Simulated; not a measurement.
Values are calculated unless marked as measured or tabulated.
Cm3+, configuration [Rn] 5f7 (the NIST ground configuration). Code: a radial shooting solver on a logarithmic mesh with Libxc functionals. Model: non-relativistic Kohn-Sham, BLYP, spin-polarised, spherical densities, point nucleus; open shells are filled with parallel spins first (spin-orbit coupling, left out, can overturn this in heavy ions); relativity is left out, which matters for an element this heavy.

Normalised radial functions P(r) = r R(r), r in bohr:

```
   r/bohr * 6s up, o 6p down, + 5f up (the largest magnitude, 1.03, reaches the edge; | marks zero, & curves that meet)
0.0006018                             &*
0.0007006                             &*
0.0008092                             &*
 0.000942                             &*
 0.001088                             &*
 0.001256                             &*
 0.001463                             &*
 0.001689                             &*
 0.001966                             & *
 0.002271                             & *
 0.002644                             & *
 0.003053                             & *
 0.003526                             & *
 0.004105                             &  *
 0.004741                             &  *
 0.005519                             +o *
 0.006374                             +o *
 0.007361                             +o *
  0.00857                             +o *
 0.009897                             +o *
  0.01152                             + o*
  0.01331                             + &
  0.01537                             + *o
  0.01789                             +* o
  0.02066                             &  o
  0.02405                            *+   o
  0.02778                          *  +   o
  0.03234                         *   +   o
  0.03735                        *    +   o
  0.04313                        *    |+ o
  0.05021                        *    |+o
  0.05799                         *   |o+
  0.06751                            &| +
  0.07796                          o  |* +
  0.09004                        o    |   *+
   0.1048                       o     |     &
   0.1211                       o     |      *+
   0.1409                         o   |     *   +
   0.1628                            o|  *        +
   0.1895                           * | o           +
   0.2188                       *     |     o       +
   0.2527                    *        |       o    +
   0.2942                    *        |       o +
   0.3398                       *     |    o+
   0.3955                            o+*
   0.4568                      &      |       *
   0.5276               +  o          |            *
   0.6142         +       o           |             *
   0.7093    +               o        |        *
   0.8257  +                        o *
   0.9536  +                *         |     o
    1.101    +     *                  |             o
    1.282     *  +                    |                   o
    1.481    *       +                |                      o
    1.724      *         +            |                      o
    1.991           *        +        |                   o
    2.318                 *     +     |              o
    2.676                      *  +   |          o
    3.091                         * + |      o
    3.598                           *+|   o
    4.156                            &| o
    4.838                             &o
    5.587                             &
```

6s up: eigenvalue -63.143 eV, 5 radial nodes at r = 0.0199, 0.0736, 0.180, 0.386, 0.825 bohr, <r> = 1.56 bohr, 90 % of the charge inside 2.20 bohr. 6p down: eigenvalue -45.225 eV, 4 radial nodes at r = 0.0627, 0.172, 0.388, 0.864 bohr, <r> = 1.77 bohr, 90 % of the charge inside 2.54 bohr. 5f up: eigenvalue -39.235 eV, 1 radial node at r = 0.393 bohr, <r> = 1.10 bohr, 90 % of the charge inside 1.71 bohr.

Time and hardware: the calculation behind this took 0.34 s on one thread (processor not recorded).
